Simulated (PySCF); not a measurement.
Isomers of C3H9NSi, mass 87.050 u with the commonest isotopes. Method: wB97X-D/def2-SVPD in PySCF (dipole) on a GFN2-xTB geometry, gas phase. One conformer each, none proved a minimum here; rigid rotors.

Problem. Order these by out-of-plane moment Σ m c² = (Ia + Ib − Ic)/2, largest first.
A. `[CH3:1]/[CH:2]=[N:3]/[SiH2:4][CH3:5]` with C2–N3–Si4–C5 124°
B. `[CH3:1]/[CH:2]=[N:3]\[SiH2:4][CH3:5]` with C2–N3–Si4–C5 115°
C. `CC(C)=N[SiH3]`
D. `[CH2:1]=[CH:2][SiH2:3][NH:4][CH3:5]` with C1–C2–Si3–N4 -18°, C2–Si3–N4–C5 178°

Solution. B (27.91 u·Å²), A (10.25 u·Å²), C (6.13 u·Å²), D (5.46 u·Å²).

Problem. Order these by rotational constant B, largest first.
A. `CC(C)=N[SiH3]`
B. `[CH3:1]/[CH:2]=[N:3]/[SiH2:4][CH3:5]` with C2–N3–Si4–C5 124°
C. `[CH3:1]/[CH:2]=[N:3]\[SiH2:4][CH3:5]` with C2–N3–Si4–C5 115°

Solution. A (2228 MHz), C (1972 MHz), B (1752 MHz).

Problem. Order these by rotational constant C, smallest first.
A. `[CH3:1]/[CH:2]=[N:3]\[SiH2:4][CH3:5]` with C2–N3–Si4–C5 115°
B. `CC(C)=N[SiH3]`
C. `[CH3:1]/[CH:2]=[N:3]/[SiH2:4][CH3:5]` with C2–N3–Si4–C5 124°

Solution. C (1607 MHz), B (1820 MHz), A (1946 MHz).

```csv
SMILES,point group,Ia (u·Å²),Ib (u·Å²),Ic (u·Å²),κ,μa (D),μb (D),μc (D)
CC(C)=N[SiH3],–,63.14,226.80,277.69,-0.87,1.87,1.33,0.01
C/C=N/[SiH2]C,C1,46.53,288.48,314.51,-0.97,1.12,0.01,1.02
C=C[SiH2]NC,C1,60.80,229.84,279.73,-0.88,0.22,0.76,0.59
C/C=N\[SiH2]C,C1,59.22,256.31,259.72,-0.99,1.45,0.16,1.25
```

Timing: 4 timed runs behind this (TDDFT wB97X-D/def2-SVPD; inputs of 14 atoms) took 40 to 60 s of wall time each, on one thread of Arm Neoverse N1 or Intel Xeon at 2.5 GHz. The hosts were shared, so the times are rough.
